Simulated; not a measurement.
U III, configuration [Rn] 5f1 6d1 7s2 (not the ground configuration).

All-electron calculation, scalar-relativistic Kohn-Sham, r2SCAN, spin-unpolarised, spherical densities, finite nucleus; meta-GGA in the generalised Kohn-Sham scheme; Fermi nuclear charge, rms radius 5.8571 fm. Program: a radial shooting solver on a logarithmic mesh with Libxc functionals.

Energy parts (hartree):
part                       energy
total                 -27963.6378
kinetic                32843.5102
electron-nucleus      -70657.0872
Hartree                10320.8991
exchange-correlation    -470.9598

Orbitals (lengths in bohr, moments of r in powers of bohr; r(90%) holds 90 % of the orbital's charge):
orbital  occ.  eigenvalue (hartree)  r(90%)      <r>
1s          2             -4265.772  0.0253  0.01366
2s          2             -799.8034  0.0896  0.05732
2p          6             -664.9887  0.0874  0.05340
3s          2             -203.2679   0.217   0.1478
3p          6             -165.7009   0.228   0.1520
3d         10             -132.9271   0.214   0.1384
4s          2             -52.87866   0.457   0.3202
4p          6             -40.55950   0.497   0.3445
4d         10             -28.06420   0.529   0.3578
4f         14             -14.84429   0.549   0.3546
5s          2             -12.56461   0.942   0.6681
5p          6              -8.75576    1.07   0.7499
5d         10              -4.67725    1.27   0.8765
5f          1              -0.97237    2.04    1.303
6s          2              -2.63628    2.04    1.440
6p          6              -1.65116    2.47    1.727
6d          1              -0.69021    3.62    2.449
7s          2              -0.65845    4.62    3.278

The highest occupied level is 7s at -17.917 eV. Summed over all electrons, <r^2> = 75.87 bohr^2, which gives a Langevin (diamagnetic) susceptibility term of -60.1 x 10^-6 cm^3/mol. The electron density at the nucleus is 6.764e+06 e/bohr^3 (large components only). The density falls to 0.001 e/bohr^3 at r = 4.72 bohr.

Cost: the run behind this took 0.15 s on one thread (processor not recorded).
